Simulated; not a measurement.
Born–Oppenheimer molecular dynamics of C₂H₄ClFSi (9 atoms, charge 0, multiplicity 1). It starts from a relaxed structure.

All numbers below come from RKS PBE-D4/STO-3G.

| Item | Value |
| --- | --- |
| ensemble | NVT, Nosé–Hoover chain |
| time step | 0.5 fs |
| steps asked | 600 |
| set temperature | 1000 K |
| thermostat | time constant 300 fs, chain length 5 |
| temperature schedule | 150 steps to 1000 K, then 450 steps to 10 K |
| seed | 41219 |

First frame:

```xyz
9
Properties=species:S:1:pos:R:3
F -1.288 -1.398 1.036
C -1.300 -0.092 0.659
Cl -2.864 0.750 1.167
C -0.320 0.564 -0.011
Si 1.278 -0.224 -0.552
H -0.509 1.627 -0.229
H 2.398 0.474 0.064
H 1.290 -1.622 -0.152
H 1.403 -0.124 -2.000
```

Q: How far do the bonds stretch over the last three quarters of this one trajectory? (Pairs bonded in most of those frames.)

A: 
| bond | mean (Å) | spread (Å) | shortest | longest |
| --- | --- | --- | --- | --- |
| F1–C2 | 1.363 | 0.032 | 1.30 | 1.44 |
| C2–Cl3 | 1.853 | 0.039 | 1.76 | 1.95 |
| C2–C4 | 1.361 | 0.030 | 1.30 | 1.42 |
| C4–Si5 | 1.871 | 0.033 | 1.78 | 1.93 |
| C4–H6 | 1.107 | 0.034 | 1.05 | 1.17 |
| Si5–H7 | 1.458 | 0.024 | 1.42 | 1.50 |
| Si5–H8 | 1.470 | 0.067 | 1.36 | 1.58 |
| Si5–H9 | 1.466 | 0.060 | 1.36 | 1.58 |

Mean temperature of the second half: 561 K. The conserved energy stayed within 0.62 meV per atom of its start (net change 0.17 meV per atom), so the integration is sound. The schedule's set-point averaged 340 K over the second half and the system 561 K, so it lags behind the ramp. A run of 0.3 ps of so small a system gives no equilibrium averages. Limits of this set-up: minimal basis.

Run time: 8 min on 1 thread of Intel(R) Xeon(R) 6975P-C (Granite Rapids), with other jobs on the host, peak memory 0.1 GiB.
